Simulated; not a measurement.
The einsteinium ion Es4+, 95 electrons, occupied as [Xe] 4f14 5d10 5f9 6p6 7s2 (not the ground configuration). Method: Dirac Kohn-Sham, PBE, spin-unpolarised, spherical densities, point nucleus; open shells fill j = l - 1/2 first; computed with a radial shooting solver on a logarithmic mesh with Libxc functionals.

Unscreened Slater integrals over Kohn-Sham orbitals (cm^-1). Large and small components are both included.

\begin{tabular}{lr}
integral & value \\ \hline
F0(7s1/2,7s1/2) & 75219 \\
F0(7s1/2,5f7/2) & 93972 \\
G3(7s1/2,5f7/2) & 6224.5 \\
F0(7s1/2,5f5/2) & 94196 \\
G3(7s1/2,5f5/2) & 6036.7 \\
F0(7s1/2,6p3/2) & 88665 \\
G1(7s1/2,6p3/2) & 12437 \\
F0(5f7/2,5f7/2) & 193140 \\
F2(5f7/2,5f7/2) & 97616 \\
F4(5f7/2,5f7/2) & 64326 \\
F6(5f7/2,5f7/2) & 47446 \\
F0(5f7/2,5f5/2) & 195160 \\
F2(5f7/2,5f5/2) & 98613 \\
F4(5f7/2,5f5/2) & 64994 \\
G2(5f7/2,5f5/2) & 98451 \\
G4(5f7/2,5f5/2) & 64905 \\
G6(5f7/2,5f5/2) & 47883 \\
F0(5f7/2,6p3/2) & 147260 \\
F2(5f7/2,6p3/2) & 63316 \\
G2(5f7/2,6p3/2) & 36453 \\
G4(5f7/2,6p3/2) & 28008 \\
F0(5f5/2,5f5/2) & 197260 \\
F2(5f5/2,5f5/2) & 99709 \\
F4(5f5/2,5f5/2) & 65746 \\
F0(5f5/2,6p3/2) & 148010 \\
F2(5f5/2,6p3/2) & 62650 \\
G2(5f5/2,6p3/2) & 34871 \\
G4(5f5/2,6p3/2) & 26983 \\
F0(6p3/2,6p3/2) & 128390 \\
F2(6p3/2,6p3/2) & 70789 \\
\end{tabular}

Time and hardware: the calculation behind this took 0.21 s of wall time on one thread of Arm Neoverse V2. The host was shared with other jobs, which can slow a run.
